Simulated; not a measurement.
Reactions of C₂H₅NSiZn (`[SiH3]C1N=[C]1[ZnH]`).

Isolated molecules relaxed with PBE0-D4/def2-TZVP; ΔE leaves out vibrations. CBS: MP2 limit from def2 TZ/QZ plus the TZ coupled-cluster correction, frozen cores. This one scheme is used for every species. DFT in def2-TZVPP. B3LYP here is the variant with VWN-RPA as its local correlation; programs differ in this. For Br, Ge outer-core shells are correlated without core-valence functions, which leaves a few kJ/mol of doubt a bond. Scalar relativity is left out up to krypton. Each species was taken in one conformer, which may not be the lowest.

```tsv
reaction	PBE0-D4 (kJ/mol)	B3LYP-D4 (kJ/mol)	r2SCAN-D4 (kJ/mol)	B2PLYP (kJ/mol)
`[SiH3]C1N=[C]1[ZnH]` + H–F → `[F][ZnH]` + `[SiH3]C1C=N1`	-55	-64	-66	-66
`[SiH3]C1N=[C]1[ZnH]` + silanol → `[SiH3][O][ZnH]` + `[SiH3]C1C=N1`	-43	-49	-50	-52
`[SiH3]C1N=[C]1[ZnH]` + `[OH][GeH3]` → `[ZnH][O][GeH3]` + `[SiH3]C1C=N1`	-30	-36	-38	-40
`[SiH3]C1N=[C]1[ZnH]` + `OC(F)F` → `FC(F)[O][ZnH]` + `[SiH3]C1C=N1`	-42	-50	-51	-51
`[SiH3]C1N=[C]1[ZnH]` + HBr → `[ZnH][Br]` + `[SiH3]C1C=N1`	-132	-130	-133	-132
```

Question: Give the CCSD(T)/CBS values in the same order. (An estimate is asked.)

Answer: Computed: -60, -52, -39, -50, -135 kJ/mol.

Largest T1 diagnostic: 0.018, for `[F][ZnH]`.

Wall-clock times of runs on species here (2 to 10 atoms): PBE0-D4/def2-TZVPP single point (12 runs), 0.15 to 5.5 s each; PBE0-D4/def2-TZVP vibrational analysis (10 runs), 1.2 s to 2.5 min each. They ran on 2 to 4 threads of various AMD EPYC, Arm Neoverse and Intel Xeon processors (where recorded). Some hosts were shared with other jobs. The program was a development build.
